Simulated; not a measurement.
Kr3+, 33 electrons, occupied as [Ar] 3d10 4s2 4p3. All-electron calculation, scalar-relativistic Kohn-Sham, BLYP, spin-unpolarised, spherical densities, finite nucleus; Fermi nuclear charge, rms radius 4.1884 fm. Program: a radial shooting solver on a logarithmic mesh with Libxc functionals.

Normalised radial functions P(r) = r R(r), r in bohr:

r              3p       4s
0.001816   0.0022   0.0386
0.002064   0.0028   0.0433
0.002365   0.0035   0.0488
0.002688   0.0045   0.0546
0.003055   0.0057   0.0609
0.0035     0.0073   0.0683
0.003977   0.0092   0.0758
0.004557   0.0117   0.0845
0.005179   0.0148   0.0934
0.005934   0.0190   0.1034
0.006744   0.0239   0.1133
0.007665   0.0301   0.1236
0.008781   0.0383   0.1347
0.009981   0.0481   0.1451
0.01143    0.0610   0.1557
0.013      0.0760   0.1649
0.01477    0.0944   0.1727
0.01692    0.1184   0.1788
0.01923    0.1459   0.1816
0.02204    0.1809   0.1806
0.02504    0.2201   0.1747
0.02846    0.2659   0.1632
0.03261    0.3220   0.1435
0.03706    0.3817   0.1172
0.04246    0.4517   0.0802
0.04826    0.5221   0.0369
0.05529    0.5987  -0.0174
0.06284    0.6684  -0.0746
0.07142    0.7302  -0.1348
0.08183    0.7794  -0.1976
0.093      0.8014  -0.2497
0.1066     0.7883  -0.2903
0.1211     0.7318  -0.3071
0.1376     0.6247  -0.2965
0.1577     0.4501  -0.2497
0.1792     0.2291  -0.1704
0.2053    -0.0579  -0.0523
0.2334    -0.3611   0.0816
0.2674    -0.6931   0.2312
0.3039    -0.9857   0.3587
0.3454    -1.2294   0.4514
0.3957    -1.4058   0.4897
0.4497    -1.4765   0.4544
0.5152    -1.4460   0.3364
0.5856    -1.3284   0.1570
0.6656    -1.1467  -0.0701
0.7625    -0.9147  -0.3339
0.8667    -0.6903  -0.5709
0.9929    -0.4735  -0.7769
1.128     -0.3067  -0.9031
1.283     -0.1826  -0.9505
1.469     -0.0950  -0.9139
1.67      -0.0461  -0.8106
1.913     -0.0187  -0.6537
2.175     -0.0070  -0.4904
2.491     -0.0021  -0.3284
2.832     -0.0006  -0.2045
3.218     -0.0001  -0.1149
3.687     0.0000  -0.0548
4.191     0.0000  -0.0237
4.801     0.0000  -0.0083
5.457     0.0000  -0.0026

3p: eigenvalue -235.34 eV, 1 radial node at r = 0.200 bohr, <r> = 0.540 bohr, 90 % of the charge inside 0.823 bohr. 4s: eigenvalue -58.997 eV, 3 radial nodes at r = 0.0530, 0.216, 0.641 bohr, <r> = 1.46 bohr, 90 % of the charge inside 2.14 bohr.

Run time: the calculation behind this needed 0.13 s on one thread (processor not recorded).
